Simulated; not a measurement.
Species: Cf XLII. Configuration: [Kr] 4d10 4f11 (the NIST ground configuration).

Calculated with a radial shooting solver on a logarithmic mesh with Libxc functionals: Dirac Kohn-Sham, relativistic LDA (MacDonald-Vosko exchange, VWN5 correlation), spin-unpolarised, spherical densities, finite nucleus; open shells fill j = l - 1/2 first; Fermi nuclear charge, rms radius 5.84 fm (estimated from 0.836 A^(1/3) + 0.57 fm).

Energy parts (hartree):
total: -32038.0815
kinetic: 40641.4943
electron-nucleus: -80675.9056
Hartree: 8370.1006
exchange-correlation: -373.7708

Orbitals (lengths in bohr, moments of r in powers of bohr; <r^-3> diverges for s and p1/2; r(max) is where P^2 peaks):
| orbital | occ. | eigenvalue (hartree) | r(max) | <1/r> | <r^-3> |
|---|---|---|---|---|---|
| 1s1/2 | 2 | -4982.274 | 0.007262 | 136.9 | - |
| 2s1/2 | 2 | -1000.230 | 0.04421 | 35.16 | - |
| 2p1/2 | 2 | -970.1707 | 0.03093 | 35.16 | - |
| 2p3/2 | 4 | -779.7246 | 0.04063 | 24.46 | 44110 |
| 3s1/2 | 2 | -298.6803 | 0.1250 | 12.75 | - |
| 3p1/2 | 2 | -284.7291 | 0.1151 | 12.67 | - |
| 3p3/2 | 4 | -239.7728 | 0.1341 | 9.821 | 11340 |
| 3d3/2 | 4 | -217.8181 | 0.1024 | 9.729 | 2040 |
| 3d5/2 | 6 | -208.9552 | 0.1073 | 9.192 | 1512 |
| 4s1/2 | 2 | -116.6843 | 0.2742 | 5.610 | - |
| 4p1/2 | 2 | -110.2128 | 0.2689 | 5.515 | - |
| 4p3/2 | 4 | -97.36024 | 0.3033 | 4.543 | 3328 |
| 4d3/2 | 4 | -87.13175 | 0.2883 | 4.397 | 580.3 |
| 4d5/2 | 6 | -84.72203 | 0.2976 | 4.211 | 420.1 |
| 4f5/2 | 6 | -71.45366 | 0.2447 | 4.008 | 112.2 |
| 4f7/2 | 5 | -70.74905 | 0.2485 | 3.939 | 104.5 |

The highest occupied level is 4f7/2 at -1925.2 eV. The density falls to 0.001 e/bohr^3 at r = 0.96 bohr. Summed over all electrons, <r^2> = 3.385 bohr^2, which gives a Langevin (diamagnetic) susceptibility term of -2.68 x 10^-6 cm^3/mol. The electron density at the nucleus is 1.005e+07 e/bohr^3.

The run behind this took 0.11 s of wall time on one thread (processor not recorded).
